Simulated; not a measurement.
Input (HSE06/def2-TZVPD):

Input:
```yaml
crystal:
  periodic: [false, false, false]
  atoms:
    - {symbol: Li, position_ang: [-1.20992950, -0.69939566, -1.04594388]}
    - {symbol: C, position_ang: [0.37372186, 0.21602865, 0.32307013]}
    - {symbol: H, position_ang: [0.76040696, -0.71883287, 0.71460086]}
    - {symbol: H, position_ang: [-0.30744477, 0.79479214, 0.93775102]}
    - {symbol: H, position_ang: [0.93449518, 0.72605576, -0.45294105]}
basis:
  gaussian:
    orbitals: def2-TZVPD
hamiltonian:
  xc: {name: HSE06}
total_charge: 1
magnetization: {spin_polarized: true, initial_magnetization: 1}
output: {forces: true}
```

End of the output:

```
integrals: 0.01 GiB planned
492 factors; their error is unknown
integrals: 0.05 GiB planned
106 factors; integrals over basis functions are off by at most 9.2e-6 eV
mean field: 0.22 GiB planned
mean field evaluation 1: about -1272.4732 eV, gradient 4.3e1 eV
mean field evaluation 2: about -1271.3183 eV, gradient 4.1e1 eV
mean field evaluation 4: about -1281.2035 eV, gradient 1.7e-1 eV
mean field evaluation 8: about -1281.1919 eV, gradient 2.1e-1 eV
mean field evaluation 16: about -1281.1921 eV, gradient 3.4e-6 eV
mean field -1281.19210844 eV, -47.0829415620 hartree, gradient 3.4e-6 eV, S^2 0.753895; 0 other end points of the search recorded, 0 dependent functions left out
the calculation of the forces begins
reference -1281.19214128 eV, -47.0829427687 hartree; 6, 5 occupied and 75, 76 virtual orbitals, 492 factors
Total energy: -1281.19214128 eV, -47.0829427687 hartree
Atom 0 at    -1.209930    -0.699396    -1.045944 Å, force     0.021374     0.012356     0.018477 eV/Å
Atom 1 at     0.373722     0.216029     0.323070 Å, force    -0.002066    -0.001210    -0.001785 eV/Å
Atom 2 at     0.760407    -0.718833     0.714601 Å, force     0.009581    -0.056732     0.011360 eV/Å
Atom 3 at    -0.307445     0.794792     0.937751 Å, force    -0.047823     0.024641     0.023352 eV/Å
Atom 4 at     0.934495     0.726056    -0.452941 Å, force     0.018935     0.020946    -0.051403 eV/Å
Dipole moment:    -0.936641    -0.541423    -0.809695 e Å
```
